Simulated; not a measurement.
`F[C@H]1C[C@@H]1[AlH2]` + ethylmethylamine → `CC[N](C)[AlH2]` + `FC1CC1` at 400 K and 1 bar (ligand exchange at the Al–C bond).

Calculated with an electronic-structure code (gas phase, PBE0-D4/def2-TZVP geometries, no zero-point term in ΔE). CBS: MP2 limit from def2 TZ/QZ plus the TZ coupled-cluster correction, frozen cores. Each species was taken in one conformer, which may not be the lowest.

```
                species  CCSD(T)/CBS energy (Eh)  H − E (kJ/mol)  S (J/(mol·K))
`F[C@H]1C[C@@H]1[AlH2]`               -459.51455           232.3          365.5
                 `CCNC`               -174.26710           345.0          331.8
       `CC[N](C)[AlH2]`               -416.90182           362.9          386.8
               `FC1CC1`               -216.91305           214.2          293.5
```

H − E and S are ideal-gas, rigid-rotor, harmonic terms from PBE0-D4/def2-TZVP, for one conformer and one mirror image of each species. 1 Eh = 2625.50 kJ/mol, R = 8.31446 J/(mol·K).

Question: By hand: ΔE, ΔH, ΔS and ΔG.

Answer: ΔE = (-416.90182) + (-216.91305) − (-459.51455) − (-174.26710) = -0.03322 Eh = -87.2 kJ/mol. Δ(H − E) = 362.9 + 214.2 − 232.3 − 345.0 = -0.2, so ΔH = -87.4 kJ/mol. ΔS = 386.8 + 293.5 − 365.5 − 331.8 = -17.0 J/(mol·K). ΔG = -87.4 − 400 × (-17.0)/1000 = -80.6 kJ/mol.

Question: By hand: the equilibrium constant, and the temperature at which ΔG would vanish if ΔH and ΔS stayed fixed.

Answer: log₁₀ K = −ΔG/(RT ln 10) = 10.5. ΔG = 0 at ΔH/ΔS = 5141 K, far beyond where these terms or the molecules hold.

ΔH outweighs TΔS. A doubt of 5 kJ/mol in ΔE shifts log₁₀ K by 0.7 here. Other conformers and mirror images would add mixing entropy, several J/(mol·K) or more a flexible species. These are equilibria of isolated gas molecules and say nothing of rates. Largest T1 diagnostic: 0.012 (customary marks: 0.02 for closed shells, 0.045 for open ones).

Wall-clock times of runs on species here (9 to 15 atoms): PBE0-D4/def2-TZVP relaxation (4 runs), 15 to 28 s each; PBE0-D4/def2-TZVP vibrational analysis (4 runs), 61 s to 3 min each. They ran on 2 to 4 threads of Arm Neoverse V2 (where recorded). Some hosts were shared, so the times are rough. The program was a development build.
